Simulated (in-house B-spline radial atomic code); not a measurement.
The numbers below are computed, except where a source is named.
**C6 from the polarisability at imaginary frequency: neutral copernicium**

PBEsol linear response of the closed shell [Rn] 5f14 6d10 7s2, from an all-electron radial atomic-structure program (B-spline basis); scalar-relativistic (spin-free one-electron X2C), finite nucleus, no spin-orbit coupling; shells from n = 5 respond.

The dispersion coefficient of two like species is C6 = (3/π) ∫ α(iu)² du from 0 to ∞.

```csv
u (hartree),α(iu) (bohr³)
0,28.66
0.03,28.52
0.07,27.91
0.12,26.61
0.2,23.84
0.3,20.25
0.45,15.82
0.7,11.05
1,7.785
1.5,4.922
2.5,2.558
5,0.9683
```

Problem. Fit one oscillator, α(iu) = α(0)/(1 + u²/ω²), through u = 0.3 and estimate C6.

Solution. From α(0)/α(iu) − 1 = 28.66/20.25 − 1 = 0.4153, ω = u/√0.4153 = 0.4655 hartree (12.7 eV). London's formula gives C6 = (3/4) α(0)² ω = 0.75 × 28.66² × 0.4655 = 286.8 hartree·bohr⁶, and the oscillator holds f = α(0) ω² = 6.21 electrons, of a sum of oscillator strengths of 57.6.

Problem. How does that compare with the full integral?

Solution. The program's quadrature over all excitations gives C6 = 337.3, so the single oscillator is off by -15.0 %. At the last point the fit gives α = 0.246 against 0.968: higher excitations, and deeper shells where there are any, keep the true curve higher at large u.

The calculation behind this took 7.2 s on one thread of Arm Neoverse N1. The host was shared with other jobs, which can slow a run.
